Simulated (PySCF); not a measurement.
A survey of 29Si NMR shifts

PySCF 2.14 calculation with geometry: GFN2-xTB and shielding tensors at PBE0/pcSseg-1 (GIAO); one conformer, non-relativistic Hamiltonian, equivalent nuclei averaged, gas phase.

Shieldings were converted by a linear fit to measured shifts: 29Si (scatter 8.9 ppm rms, 25.8 ppm with the 6 outliers that the fit left out vs TMS, solution or neat liquid). A few per cent of atoms miss by over 2 rms, more outside the fitted compound classes.

Task: Give the 29Si shifts of `F[SiH2][Si@H]([SiH3])[SiH2]CCl`, `O=[PH]1CC[SiH2]CC1`, `C#C[SiH2]O[Si@@H](CC#N)[SiH2]C`, `C=N[SiH2]n1cccc1`, `C#C[Si@]1(CC=C)C=CC1`, `CC(=S)C1=C[SiH2][C@H]2C[C@@H]1C2`, `C#C[C@H](C)C1=C[SiH2]C=C1`, `C=C(C)O[Si@@H]1[SiH2]C[Si@H]1C#N`.

Result: 
```
                                                                 compound                                              environment  δ (ppm)
                     [F:1][SiH2:2][Si@H:3]([SiH3:4])[SiH2:5][CH2:6][Cl:7]                        Si2: silicon bonded to F, Si, 2 H      9.3
                     [F:1][SiH2:2][Si@H:3]([SiH3:4])[SiH2:5][CH2:6][Cl:7]                        Si5: silicon bonded to C, Si, 2 H    -49.1
                     [F:1][SiH2:2][Si@H:3]([SiH3:4])[SiH2:5][CH2:6][Cl:7]                           Si4: silicon bonded to Si, 3 H    -96.0
                     [F:1][SiH2:2][Si@H:3]([SiH3:4])[SiH2:5][CH2:6][Cl:7]                           Si3: silicon bonded to 3 Si, H   -125.8
                                                       O=[PH]1CC[SiH2]CC1         silicon bonded to 2 C, 2 H, in a 6-membered ring    -44.4
   [CH:1]#[C:2][SiH2:3][O:4][Si@@H:5]([CH2:6][C:7]#[N:8])[SiH2:9][CH3:10]                       Si5: silicon bonded to C, O, Si, H    -16.5
   [CH:1]#[C:2][SiH2:3][O:4][Si@@H:5]([CH2:6][C:7]#[N:8])[SiH2:9][CH3:10]                         Si3: silicon bonded to C, O, 2 H    -51.3
   [CH:1]#[C:2][SiH2:3][O:4][Si@@H:5]([CH2:6][C:7]#[N:8])[SiH2:9][CH3:10]                        Si9: silicon bonded to C, Si, 2 H    -73.7
                                                         C=N[SiH2]n1cccc1                               silicon bonded to 2 N, 2 H    -38.1
                                                     C#C[Si@]1(CC=C)C=CC1              silicon bonded to 4 C, in a 4-membered ring    -25.7
                                         CC(=S)C1=C[SiH2][C@H]2C[C@@H]1C2         silicon bonded to 2 C, 2 H, in a 6-membered ring    -42.7
                                                C#C[C@H](C)C1=C[SiH2]C=C1         silicon bonded to 2 C, 2 H, in a 5-membered ring    -42.3
[CH2:1]=[C:2]([CH3:3])[O:4][Si@@H:5]1[SiH2:6][CH2:7][Si@H:8]1[C:9]#[N:10]  Si5: silicon bonded to O, 2 Si, H, in a 4-membered ring     10.5
[CH2:1]=[C:2]([CH3:3])[O:4][Si@@H:5]1[SiH2:6][CH2:7][Si@H:8]1[C:9]#[N:10]  Si8: silicon bonded to 2 C, Si, H, in a 4-membered ring    -49.2
[CH2:1]=[C:2]([CH3:3])[O:4][Si@@H:5]1[SiH2:6][CH2:7][Si@H:8]1[C:9]#[N:10]  Si6: silicon bonded to C, Si, 2 H, in a 4-membered ring    -51.0
```

Timing: 8 timed runs behind this (PBE0/pcSseg-1 NMR shielding; inputs of 16 to 22 atoms) took 34 s to 2.4 min of wall time each (median 53 s), on one thread of Arm Neoverse N1 or Arm Neoverse V1 (where recorded). Some hosts were shared, so the times are rough.
